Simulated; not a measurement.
A set of 12 reactions (group exchange), with CCSD(T)/CBS values in kJ/mol:

```csv
reaction,ΔE
`[OH][Ge][O][SiH3]` + `CC=[Se]` → `[SiH3]CC=[Se]` + `[OH][Ge][OH]`,104.5
`C#CCOCC` + `BN=C` → `C#CBN=C` + `CCOC`,-63.4
`C[Si](C)(F)I` + `C#N` → `C[Si](C)(F)C#N` + HI,50.4
`CC(S)BO` + `[BH2][AlH2]` → `[BH2][AlH][BH]O` + `CCS`,41.3
`C=C=C(F)BC` + `CF` → `CBCF` + `C=C=CF`,42.6
`C=C=C(O)[SiH2]S` + `[NH2][AlH2]` → `[NH2][AlH][SiH2]S` + `C=C=CO`,3.5
`B[CH2][AlH2]` + `CCCO` → `BC(C)CO` + `[CH3][AlH2]`,40.3
`C[O][AlH][F]` + `C#CC(C)(F)Cl` → `C#[C][AlH][F]` + `COC(C)(F)Cl`,74.3
`BCBC` + `C=NC(C)=S` → `CBC(C)=S` + `BCN=C`,44.2
`O[B-]1(O)OC=CC=[O+]1` + `C[SiH2]O` → `C[SiH](O)C=O` + `C=COB(O)O`,22.0
`N=[CH][AlH][F]` + `FCBr` → `[F][AlH][Br]` + `N=CCF`,-217.4
`F[Si](F)(Cl)Cl` + `CN[CH2][GeH3]` → `F[Si](Cl)(Cl)[GeH3]` + `CNCF`,156.0
```

Isolated molecules relaxed with PBE0-D4/def2-TZVP; ΔE leaves out vibrations. CCSD(T)/CBS is the MP2 limit (def2-TZVPP, def2-QZVPP) plus CCSD(T) − MP2 in def2-TZVPP, frozen cores. This one scheme is used for every species. DFT in def2-TZVPP. B3LYP here is the variant with VWN-RPA as its local correlation; programs differ in this. def2 core potentials past Kr. For Br, Ge, I, Se outer-core shells are correlated without core-valence functions, which leaves a few kJ/mol of doubt a bond. Scalar relativity is left out up to krypton. Each species was taken in one conformer, which may not be the lowest. Close contacts that the SMILES don't draw, and that count in the energies: O···B 1.76 Å in `BC(C)CO`; S···B 2.24 Å in `CBC(C)=S`.

**Question.** Give the mean, mean absolute and largest difference (level minus CCSD(T)/CBS, kJ/mol) for: PBE-D4, r2SCAN-D4, ωB97X-V, B2PLYP, r2SCAN, PBE0, B3LYP, HF/def2-TZVPP, MP2/def2-TZVPP, SCS-MP2/def2-TZVPP, CCSD/def2-TZVPP, SCS-MP2/def2-QZVPP, HF/CBS(def2), MP2/CBS(def2). (Best estimate.)

**Answer.** The calculation gave: 
```tsv
level	mean	mean absolute	largest
PBE-D4	-3.6	10.5	-34.6
r2SCAN-D4	0.1	4.9	25.9
ωB97X-V	-1.2	4.8	-16.1
B2PLYP	0.4	3.9	-8.5
r2SCAN	-0.2	4.8	24.8
PBE0	-3.6	6.8	-23.5
B3LYP	-1.8	6.4	-19.5
HF/def2-TZVPP	0.2	10.3	24.1
MP2/def2-TZVPP	3.9	5.3	13.1
SCS-MP2/def2-TZVPP	2.5	4.0	8.5
CCSD/def2-TZVPP	-0.8	2.4	-10.7
SCS-MP2/def2-QZVPP	2.8	3.8	8.8
HF/CBS(def2)	0.8	10.9	25.6
MP2/CBS(def2)	4.3	6.1	10.8
```

The largest T1 diagnostic in the set is 0.018, for `CBC(C)=S` (customary mark 0.02).

CCSD(T)/CBS is a level of theory with its own doubt, and the functionals carry their triple-zeta basis error, so these figures describe this set and don't rank the functionals.

Wall-clock times of runs on species here (2 to 14 atoms): PBE-D4/def2-TZVPP single point (48 runs), 0.35 to 6.5 s each on 2 to 4 threads, plus one NVIDIA H100 GPU for one of the runs; wB97X-V/def2-TZVPP single point (48 runs), 0.85 to 18 s each on 2 to 4 threads, plus one NVIDIA H100 GPU for one of the runs; MP2/def2-QZVPP single point (40 runs), 2.8 to 79 s each on 2 to 4 threads, plus one NVIDIA H100 GPU for 2 of the runs; PBE0-D4/def2-TZVP vibrational analysis (38 runs), 3.6 s to 8.4 min each on 2 to 4 threads, plus one NVIDIA H100 GPU for one of the runs. They ran on various AMD EPYC, Arm Neoverse and Intel Xeon processors (where recorded). Some hosts and some GPUs were shared, so the times are rough. The program was a development build.
